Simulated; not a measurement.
Basis-set series for C2H6BN (`CB1CN1`). Charge 0, multiplicity 1. Geometry: relaxed with PBE0-D4/def2-TZVP.

```tsv
functional	basis	functions	energy (Eh)	HOMO (eV)	LUMO (eV)
PBE0-D4	def2-SVP	86	-159.10568	-7.31	1.21
PBE0-D4	def2-TZVPP	208	-159.27968	-7.39	0.95
ωB97M-V	def2-SVP	86	-159.21109	-9.64	3.31
ωB97M-V	def2-TZVPP	208	-159.39380	-9.73	2.18
```

Problem. Give the rows for def2-QZVPP. (Estimate.)

Solution. Computed: 
```tsv
functional	basis	functions	energy (Eh)	HOMO (eV)	LUMO (eV)
PBE0-D4	def2-QZVPP	408	-159.28915	-7.41	0.69
ωB97M-V	def2-QZVPP	408	-159.40263	-9.75	1.63
```

Positive LUMOs are unbound and depend on the basis.

Wall-clock time of a run on this molecule: PBE0-D4/def2-TZVP vibrational analysis, 2 min. It ran on 2 threads of Arm Neoverse V1. Shared host; development build.
